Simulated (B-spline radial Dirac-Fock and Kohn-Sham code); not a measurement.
# Es⁺: non-radiative channels of the M1 vacancy

System: Es⁺, configuration [Rn] 5f11 6d1 (an excited configuration).

Input of the calculation (task.json; shells as n, l, electrons):

```json
{"items": [{
  "Z": 99,
  "q": 1,
  "cfg": [[1, 0, 2], [2, 0, 2], [2, 1, 6], [3, 0, 2], [3, 1, 6], [3, 2, 10], [4, 0, 2], [4, 1, 6], [4, 2, 10], [4, 3, 14], [5, 0, 2], [5, 1, 6], [5, 2, 10], [5, 3, 11], [6, 0, 2], [6, 1, 6], [6, 2, 1]],
  "A": 252,
  "rrms": 5.8505,
  "do": ["binding", "quiet", "decay"],
  "holes": ["K", "L1", "L2", "L3", "M1", "M2", "M3", "M4", "M5", "N1", "N2", "N3", "N4", "N5", "N6", "N7"]
}]}
```

Launch: `python xray_run.py task.json out`

Model: one-electron (LDA, Dirac) transition rates at Dirac-Fock energies. Program: a radial atomic solver. Kinetic energies are configuration averages from the vacuum level; the two-hole energies are estimated from single-hole states.

```csv
transition,kinetic energy (eV),width (meV),share (%)
M1-M2O2,31.13,365,1.8
M1-M2O3,122.0,406,2.0
M1-M3N3,326.1,622,3.1
M1-M4N1,419.8,552,2.7
M1-M5N1,668.5,740,3.7
M1-M3N5,695.0,532,2.6
M1-M3N6,–,4300,21.3
M1-M3N7,–,5100,25.3
M1-M3O7,1691.9,326,1.6
M1-M5N7,–,377,1.9
```

A dash stands for an energy that rests on an unreliable hole state.

Coster-Kronig rates are the weakest part of this model and often come out 1.5 to 2.5 times too large. The listed channels hold 66 % of the non-radiative rate. Summed by principal shells, of 20.2 eV in all: MMN 72.6 %, MMO 16.6 %, MNN 6.6 %, MNO 2.1 %, MMP 1.7 %, MNP 0.2 %.
